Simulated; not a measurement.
Values are calculated unless marked as measured or tabulated.
Dispersion coefficients C6 (hartree bohr^6) between ground-configuration atoms and ions, from the Casimir-Polder integral (3/pi) of alpha_A(iw) alpha_B(iw). Code: a radial shooting solver on a logarithmic mesh with Libxc functionals. Model: scalar-relativistic Kohn-Sham, LDA (Slater exchange, VWN5 correlation), spin-polarised, spherical densities, finite nucleus; open shells are filled with parallel spins first (spin-orbit coupling, left out, can overturn this in heavy ions); Fermi nuclear charge, rms radius of each element as measured or else 0.836 A^(1/3) + 0.57 fm. Response by self-consistent Sternheimer equations with the Hartree and adiabatic LDA kernel, the relativistic mass of each level held fixed and spin-orbit coupling left out. For heavy and open-shell atoms this level of theory can miss by tens of per cent.

C6,As+,Pa,Tc,Gd,Lr
As+,99.30,,,,
Pa,455.7,2625,,,
Tc,272.5,1485,851.6,,
Gd,400.8,2351,1325,2109,
Lr,429.9,2560,1435,2298,2515

Static polarisabilities (bohr^3): As+ ([Ar] 3d10 4s2 4p2) 16.42, Pa ([Rn] 5f2 6d1 7s2) 153.6, Tc ([Kr] 4d5 5s2) 75.86, Gd ([Xe] 4f7 5d1 6s2) 140.0, Lr ([Rn] 5f14 7s2 7p1) 169.0. The combination rule 2 Ca Cb / ((alpha_b/alpha_a) Ca + (alpha_a/alpha_b) Cb) gives 1323 for Gd-Tc, against 1325 from the integral.

Cost: 5 timed runs behind this needed 1.5 to 5.7 s of wall time each (median 3.2 s), on one thread (processor not recorded).
